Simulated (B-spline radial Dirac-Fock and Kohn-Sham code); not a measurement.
**X-ray scattering factor of Fr¹⁷⁺**

System: francium as Fr¹⁷⁺, configuration [Xe] 4f14 5d2.

Input file task.json (cfg lists n, l and occupation; rrms is the nuclear radius in fm):

```json
{"items": [{
  "Z": 87,
  "q": 17,
  "cfg": [[1, 0, 2], [2, 0, 2], [2, 1, 6], [3, 0, 2], [3, 1, 6], [3, 2, 10], [4, 0, 2], [4, 1, 6], [4, 2, 10], [4, 3, 14], [5, 0, 2], [5, 1, 6], [5, 2, 2]],
  "A": 223,
  "rrms": 5.6951,
  "do": ["scatter"],
  "s": [0.0, 0.05, 0.1, 0.15, 0.2, 0.25, 0.3, 0.35, 0.4, 0.45, 0.5, 0.6, 0.7, 0.8, 0.9, 1.0, 1.1, 1.2, 1.4, 1.6, 1.8, 2.0, 2.5, 3.0, 3.5, 4.0, 5.0, 6.0],
  "pz": [0, 0.1, 0.14, 0.21, 0.3, 0.43, 0.62, 0.9, 1.3, 1.9, 2.7, 3.9, 5.6, 8.0, 12.0, 17.0, 24.0, 35.0, 50.0, 72.0, 100.0],
  "hv_scatter": [2000, 5000, 10000, 17479.3, 30000, 50000, 200000, 1000000]
}]}
```

Launch: `python xray_run.py task.json out`

Model: Dirac-Fock orbitals of the configuration average with a finite nucleus. Program: an atomic code on a B-spline grid. f₀ is the Fourier transform of the spherical electron density, S the Waller-Hartree incoherent function, and s = sin θ/λ. The electron scattering factor follows from the Mott-Bethe formula f_e = 0.023934 Å⁻¹·(Z − f₀)/s².

| s (Å⁻¹) | f₀ | S | f_e (Å) |
| --- | --- | --- | --- |
| 0 | 70.000 | 0.000 | – |
| 0.05 | 69.759 | 0.210 | 165.059 |
| 0.1 | 69.046 | 0.823 | 42.970 |
| 0.15 | 67.893 | 1.786 | 20.325 |
| 0.2 | 66.348 | 3.025 | 12.357 |
| 0.25 | 64.471 | 4.458 | 8.627 |
| 0.3 | 62.333 | 6.007 | 6.560 |
| 0.35 | 60.007 | 7.611 | 5.274 |
| 0.4 | 57.563 | 9.227 | 4.403 |
| 0.45 | 55.066 | 10.829 | 3.774 |
| 0.5 | 52.571 | 12.405 | 3.296 |
| 0.6 | 47.756 | 15.459 | 2.609 |
| 0.7 | 43.345 | 18.357 | 2.132 |
| 0.8 | 39.417 | 21.055 | 1.779 |
| 0.9 | 35.956 | 23.515 | 1.508 |
| 1 | 32.904 | 25.737 | 1.295 |
| 1.1 | 30.195 | 27.758 | 1.124 |
| 1.2 | 27.780 | 29.626 | 0.984 |
| 1.4 | 23.707 | 33.051 | 0.773 |
| 1.6 | 20.534 | 36.183 | 0.621 |
| 1.8 | 18.145 | 39.080 | 0.509 |
| 2 | 16.381 | 41.762 | 0.423 |
| 2.5 | 13.536 | 47.446 | 0.281 |
| 3 | 11.430 | 51.607 | 0.201 |
| 3.5 | 9.491 | 54.606 | 0.151 |
| 4 | 7.841 | 56.884 | 0.118 |
| 5 | 5.750 | 60.210 | 0.078 |
| 6 | 4.773 | 62.518 | 0.055 |

f₀ starts at the number of electrons, 70, and has fallen to half at s ≈ 0.93 Å⁻¹. The sum of ⟨r²⟩ over the electrons is 13.13 bohr². For an ion f_e diverges as s goes to zero, because of the net charge.

Values without a named source are computed, but for edge energies of neutral atoms, which are taken from tables.
